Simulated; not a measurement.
Isoelectronic series with 42 electrons, all held in the configuration [Kr] 4d6, which need not be the ground one along the series. All-electron calculation, scalar-relativistic Kohn-Sham, BLYP, spin-unpolarised, spherical densities, point nucleus. Program: a radial shooting solver on a logarithmic mesh with Libxc functionals. Total energies (hartree) and mean radii <r> (bohr) (* marks an orbital that is empty in some or all of the ions):

[
 {"ion": "Po42+", "E (hartree)": "-21071.8389", "4f*": "0.3305", "4d": "0.3561", "4p": "0.3565"},
 {"ion": "At43+", "E (hartree)": "-21675.2012", "4f*": "0.3242", "4d": "0.3498", "4p": "0.3504"},
 {"ion": "Rn44+", "E (hartree)": "-22289.3277", "4f*": "0.3181", "4d": "0.3437", "4p": "0.3445"},
 {"ion": "Fr45+", "E (hartree)": "-22914.3769", "4f*": "0.3123", "4d": "0.3379", "4p": "0.3387"},
 {"ion": "Ra46+", "E (hartree)": "-23550.5142", "4f*": "0.3067", "4d": "0.3322", "4p": "0.3332"},
 {"ion": "Ac47+", "E (hartree)": "-24197.9129", "4f*": "0.3013", "4d": "0.3267", "4p": "0.3278"},
 {"ion": "Th48+", "E (hartree)": "-24856.7546", "4f*": "0.2960", "4d": "0.3214", "4p": "0.3225"},
 {"ion": "Pa49+", "E (hartree)": "-25527.2296", "4f*": "0.2910", "4d": "0.3162", "4p": "0.3174"},
 {"ion": "U50+", "E (hartree)": "-26209.5378", "4f*": "0.2861", "4d": "0.3112", "4p": "0.3125"},
 {"ion": "Np51+", "E (hartree)": "-26903.8891", "4f*": "0.2814", "4d": "0.3064", "4p": "0.3076"},
 {"ion": "Pu52+", "E (hartree)": "-27610.5044", "4f*": "0.2769", "4d": "0.3017", "4p": "0.3030"},
 {"ion": "Am53+", "E (hartree)": "-28329.6165", "4f*": "0.2725", "4d": "0.2971", "4p": "0.2984"},
 {"ion": "Cm54+", "E (hartree)": "-29061.4706", "4f*": "0.2682", "4d": "0.2927", "4p": "0.2940"},
 {"ion": "Bk55+", "E (hartree)": "-29806.3260", "4f*": "0.2641", "4d": "0.2884", "4p": "0.2896"},
 {"ion": "Cf56+", "E (hartree)": "-30564.4566", "4f*": "0.2601", "4d": "0.2842", "4p": "0.2854"},
 {"ion": "Es57+", "E (hartree)": "-31336.1525", "4f*": "0.2563", "4d": "0.2802", "4p": "0.2813"},
 {"ion": "Fm58+", "E (hartree)": "-32121.7216", "4f*": "0.2525", "4d": "0.2762", "4p": "0.2773"},
 {"ion": "Md59+", "E (hartree)": "-32921.4907", "4f*": "0.2488", "4d": "0.2724", "4p": "0.2734"},
 {"ion": "No60+", "E (hartree)": "-33735.8080", "4f*": "0.2453", "4d": "0.2686", "4p": "0.2696"}
]

Time and hardware: 19 timed runs behind this needed 0.15 to 0.17 s of wall time each (median 0.17 s), on one thread (processor not recorded).
